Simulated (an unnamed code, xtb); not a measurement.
PBE against PBE0 for Cl2H6Si3 (SMILES [SiH3][Si]([SiH3])(Cl)Cl), multiplicity 1. Each level is taken at its own relaxed geometries (xtb for GFN2-xTB; the unnamed code for the rest; where no basis is named, def2-TZVP; DFT functionals carry a dispersion term only where D3 is named).

The structure compared is the lowest at PBE0 among those that both levels reach and that pass the checks made (modes over 15 cm⁻¹, clear bonding, no singlet with degenerate open orbitals and, where defined, T1 under 0.022 for singlets or 0.03 for open shells and <S²> within 0.1 of the pure value). Its geometry at PBE:

```xyz
11

Si     1.8778     0.8041    -0.2158
Si     0.0772    -0.7008    -0.3931
Si    -1.9572    -0.0860     0.6174
Cl     0.6797    -2.5080     0.4522
Cl    -0.2912    -1.0084    -2.4210
H      1.4907     2.1142    -0.8252
H      3.0614     0.2406    -0.9335
H      2.2090     1.0088     1.2284
H     -2.9607    -1.1719     0.4002
H     -2.4475     1.1888     0.0074
H     -1.7392     0.1186     2.0831
```
Charge 0, spin multiplicity 1.

```json
[
 {"quantity": "mean Cl–Si bond (Å)", "GFN2-xTB": "2.065", "PBE": "2.084", "PBE0": "(withheld)"},
 {"quantity": "mean Si–H bond (Å)", "GFN2-xTB": "1.465", "PBE": "1.495", "PBE0": "(withheld)"},
 {"quantity": "mean Si–Si bond (Å)", "GFN2-xTB": "2.340", "PBE": "2.353", "PBE0": "(withheld)"},
 {"quantity": "highest mode (cm⁻¹)", "GFN2-xTB": "2253", "PBE": "2180", "PBE0": "(withheld)"},
 {"quantity": "harmonic zero-point energy (kcal/mol)", "GFN2-xTB": "31.79", "PBE": "32.67", "PBE0": "(withheld)"}
]
```

Q: Estimate the withheld PBE0 values from the levels shown.

A: 
- mean Cl–Si bond (Å), PBE0: 2.066
- mean Si–H bond (Å), PBE0: 1.486
- mean Si–Si bond (Å), PBE0: 2.343
- highest mode (cm⁻¹), PBE0: 2242
- harmonic zero-point energy (kcal/mol), PBE0: 33.75

PBE − PBE0: mean Cl–Si bond (Å) +0.018; mean Si–H bond (Å) +0.009; mean Si–Si bond (Å) +0.010; highest mode (cm⁻¹) -62; harmonic zero-point energy (kcal/mol) -1.09.

The ab initio and DFT runs are restricted. Only some starts were tried; other isomers or loose complexes may lie lower. Modes are matched by rank, not by symmetry. 

PBE0 is itself an approximate functional, so these are differences between two approximations. Differences are taken before rounding.
Bonds are judged by distance (1.2 times the sum of covalent radii, 1.32 for bridging hydrogen, 1.5 where pieces are held stiffly; atoms across a flat four-ring of two O, N, S or halogen bridges, and doubly bridged s-block atoms, are not joined).
